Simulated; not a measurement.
Trial structure: [SiH2Cl2]+ (intended: bonds Si1–Cl2, Si1–Cl3, Si1–H4, Si1–H5), bond Si1-H4 stretched by 1.4 A.

```xyz
5

Si     0.0056     0.0068    -0.2331
Cl     1.6845     1.1109    -0.2407
Cl    -1.5975     1.2152    -0.3175
H     -0.0986    -1.4827     2.1999
H      0.0059    -0.8502    -1.4085
```
Charge +1, spin multiplicity 2.

Level of theory: r2SCAN0/def2-TZVP, unrestricted as run.

After 15 energy evaluations the energy has fallen by 33.5 kcal/mol and the intended bonds are there. Against the start: Newly counted as bonds: Si1–H4 (2.85 → 1.66 Å). The end point (Cs): first-order saddle, 118i cm⁻¹. The lowest imaginary mode moves mainly H4. The symmetry of the start probably held the run here.
Followed downhill from there, the structure relaxes by a further 0.03 kcal/mol and now the bonds are those of the previous point (now against before: sorted bond angles differing by up to 10°). The end point (C1): minimum.

Final geometry:
```xyz
5

Si     0.0360    -0.0314    -0.2181
Cl     1.7415     0.8882     0.1003
Cl    -1.6676     0.9649     0.0752
H     -0.3049    -0.7032     1.2450
H     -0.0014    -1.1122    -1.2069
```

At the end point <S²> = 0.76. Bonds are judged by distance (1.2 times the sum of covalent radii, 1.32 for bridging hydrogen, 1.5 where pieces are held stiffly; atoms across a flat four-ring of two O, N, S or halogen bridges, and doubly bridged s-block atoms, are not joined).
